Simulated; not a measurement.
Mg II, 11 electrons, occupied as [Ne] 3s1.

Calculated with a radial shooting solver on a logarithmic mesh with Libxc functionals: Dirac Kohn-Sham, PBEsol, spin-unpolarised, spherical densities, point nucleus.

Energy parts (hartree):
total: -199.54943
kinetic: 199.80082
electron-nucleus: -475.73875
Hartree: 92.08247
exchange-correlation: -15.69397

Orbitals (lengths in bohr, moments of r in powers of bohr):
\begin{tabular}{lrrrr}
orbital & occ. & eigenvalue (hartree) & <1/r> & small-component weight \\ \hline
1s1/2 & 2 & -46.51632 & 11.61 & 1.79e-03 \\
2s1/2 & 2 & -3.25786 & 2.100 & 2.30e-04 \\
2p1/2 & 2 & -2.05024 & 1.963 & 2.08e-04 \\
2p3/2 & 4 & -2.03963 & 1.955 & 2.08e-04 \\
3s1/2 & 1 & -0.41564 & 0.4749 & 2.32e-05 \\
\end{tabular}

The highest occupied level is 3s1/2 at -11.310 eV. The density falls to 0.001 e/bohr^3 at r = 3.82 bohr.

The calculation behind this needed 0.06 s of wall time on one thread (processor not recorded).
